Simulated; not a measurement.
Consider the formal exchange of groups at a C–S bond: `C[S][MgH]` + `O[SiH](Br)O[SiH3]` → `C[Si](O)(Br)O[SiH3]` + `[MgH][SH]`.

Gas-phase electronic energies from the program, PBE0-D4/def2-TZVP geometries. CCSD(T)/CBS is the MP2 limit (def2-TZVPP, def2-QZVPP) plus CCSD(T) − MP2 in def2-TZVPP, frozen cores. DFT in def2-TZVPP. B3LYP here is the variant with VWN-RPA as its local correlation; programs differ in this. For Br, Mg outer-core shells are correlated without core-valence functions, which leaves a few kJ/mol of doubt a bond. Scalar relativity is left out up to krypton. Each species was taken in one conformer, which may not be the lowest.

`C[S][MgH]`:

Cartesian coordinates in Å:
```
C -1.145 0.046 -0.347
S -0.272 0.431 1.211
Mg 1.922 -0.030 0.731
H -1.042 -1.003 -0.624
H -0.806 0.676 -1.170
H -2.203 0.250 -0.179
H 3.546 -0.370 0.378
```

`O[SiH](Br)O[SiH3]`:

Cartesian coordinates in Å:
```
O 0.955 -2.266 0.303
Si 1.140 -0.653 0.300
Br 1.880 0.020 -1.691
O -0.242 0.130 0.594
Si -1.339 1.211 0.016
H 0.481 -2.685 -0.417
H 2.140 -0.339 1.327
H -2.001 0.662 -1.194
H -0.669 2.491 -0.320
H -2.345 1.430 1.082
```

`C[Si](O)(Br)O[SiH3]`:

Z-matrix (Å, degrees):
```
C
Si 1 1.838
H 1 1.091 2 110.6
H 1 1.093 2 109.7 3 -119.8
H 1 1.091 2 110.6 3 120.5
O 2 1.628 1 108.1 3 58.6
Br 2 2.240 1 110.7 3 -60.5
O 2 1.622 1 111.5 3 -178.7
H 6 0.958 2 118.6 1 -170.7
Si 8 1.643 2 144.2 1 119.4
H 10 1.483 8 107.3 2 -177.8
H 10 1.485 8 110.2 2 62.8
H 10 1.484 8 110.3 2 -58.3
```

`[MgH][SH]`:

Cartesian coordinates in Å:
```
Mg 0.215 -0.734 0.274
S 0.474 1.228 -0.891
H 0.040 -2.186 1.127
H -0.729 1.692 -0.510
```

Question: Is it downhill or uphill in electronic energy at CCSD(T)/CBS, and by how much? (Estimate.)

Answer: the program gave: Downhill: ΔE = -0.94 eV.

Question: What do these levels give: LDA (SPW92), r2SCAN0-D4, B2PLYP, PBE, B3LYP, CCSD/def2-TZVPP? (Estimate.)

Answer: the program gave: LDA (SPW92) -0.97, r2SCAN0-D4 -0.99, B2PLYP -0.91, PBE -0.88, B3LYP -0.87, CCSD/def2-TZVPP -0.95 eV.

Largest T1 diagnostic among the species: 0.010.

The D4 term adds −0.05 eV with B3LYP and −0.03 eV with PBE0; it sums over pairs of atoms, weighted by their polarisabilities, and B3LYP, whose exchange is more repulsive, gets the larger term. Leaving LDA and LC-ωPBE aside and taking each functional with its dispersion term where it has one, the values, not all of them listed here, spread over 0.12 eV, from B97M-V to BLYP-D4. LDA lies −0.09 eV from PBE without D4.

Wall times of runs on species here (4 to 13 atoms): BLYP-D4/def2-TZVPP single point (4 runs), 0.6 to 14 s each on 2 to 4 threads, plus one NVIDIA H100 GPU for one of the runs; B97M-V/def2-TZVPP single point (4 runs), 2 to 19 s each on 2 to 4 threads, plus one NVIDIA H100 GPU for one of the runs; CCSD(T)/def2-QZVPP single point (2 runs), 17 to 26 s each on 2 threads, plus one NVIDIA H100 GPU for one of the runs; PBE0-D4/def2-TZVP vibrational analysis (3 runs), 12 s to 3 min each on 2 to 4 threads. They ran on AMD EPYC 7B13 or AMD EPYC 7R13 (where recorded). Some hosts and some GPUs were shared with other jobs. The program was a development build.
